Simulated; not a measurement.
The numbers below are computed, except where a source is named.
Species: Db+. Configuration: [Rn] 5f13.5 6d2.5 7s2 (fractional occupations, a model configuration).

Level of theory: non-relativistic Kohn-Sham, PBE, spin-polarised, spherical densities, point nucleus; open shells are filled with parallel spins first (spin-orbit coupling, left out, can overturn this in heavy ions); relativity is left out, which matters for an element this heavy (a radial shooting solver on a logarithmic mesh with Libxc functionals).

Energy parts (Ry):
| part | energy |
|---|---|
| total | -70259.2782 |
| kinetic | 70246.9838 |
| electron-nucleus | -166605.6100 |
| Hartree | 27181.1518 |
| exchange-correlation | -1081.8039 |

Orbitals (lengths in bohr, moments of r in powers of bohr):
| orbital | occ. | eigenvalue (Ry) | <r> |
|---|---|---|---|
| 1s up | 1 | -9716.546 | 0.01439 |
| 1s down | 1 | -9716.546 | 0.01439 |
| 2s up | 1 | -1731.677 | 0.05992 |
| 2s down | 1 | -1731.671 | 0.05992 |
| 2p up | 3 | -1682.910 | 0.05045 |
| 2p down | 3 | -1682.905 | 0.05045 |
| 3s up | 1 | -456.3026 | 0.1477 |
| 3s down | 1 | -456.2910 | 0.1477 |
| 3p up | 3 | -431.7277 | 0.1396 |
| 3p down | 3 | -431.7169 | 0.1396 |
| 3d up | 5 | -385.7953 | 0.1203 |
| 3d down | 5 | -385.7854 | 0.1203 |
| 4s up | 1 | -123.9011 | 0.3079 |
| 4s down | 1 | -123.8943 | 0.3079 |
| 4p up | 3 | -112.0177 | 0.3053 |
| 4p down | 3 | -112.0104 | 0.3053 |
| 4d up | 5 | -89.71769 | 0.2974 |
| 4d down | 5 | -89.70897 | 0.2973 |
| 4f up | 7 | -58.40205 | 0.2769 |
| 4f down | 7 | -58.39085 | 0.2769 |
| 5s up | 1 | -28.67366 | 0.6132 |
| 5s down | 1 | -28.63934 | 0.6132 |
| 5p up | 3 | -23.67211 | 0.6315 |
| 5p down | 3 | -23.63762 | 0.6315 |
| 5d up | 5 | -14.69022 | 0.6785 |
| 5d down | 5 | -14.65471 | 0.6783 |
| 5f up | 7 | -3.66280 | 0.8397 |
| 5f down | 6.5 | -3.61781 | 0.8369 |
| 6s up | 1 | -4.70935 | 1.354 |
| 6s down | 1 | -4.61419 | 1.349 |
| 6p up | 3 | -3.23962 | 1.498 |
| 6p down | 3 | -3.13229 | 1.492 |
| 6d up | 2.5 | -1.10053 | 2.068 |
| 6d down | 0 | -0.98575 | 2.104 |
| 7s up | 1 | -0.80989 | 3.421 |
| 7s down | 1 | -0.75637 | 3.527 |

The highest occupied level is 7s down at -10.291 eV. The configuration is held as typed, so some empty levels lie below it. The electron density at the nucleus is 8.393e+05 e/bohr^3. Summed over all electrons, <r^2> = 81.79 bohr^2, which gives a Langevin (diamagnetic) susceptibility term of -64.8 x 10^-6 cm^3/mol. The spin density at the nucleus is -0.469 e/bohr^3 (1s -0.011, 2s -0.127, 3s -0.187, 4s -0.050, 5s -0.004, 6s -2.220, 7s 2.128). The density falls to 0.001 e/bohr^3 at r = 4.84 bohr. Virial ratio -V/T = 2.00018. Spin moment in Bohr magnetons: 3.

Cost: the calculation behind this needed 0.27 s on one thread (processor not recorded).
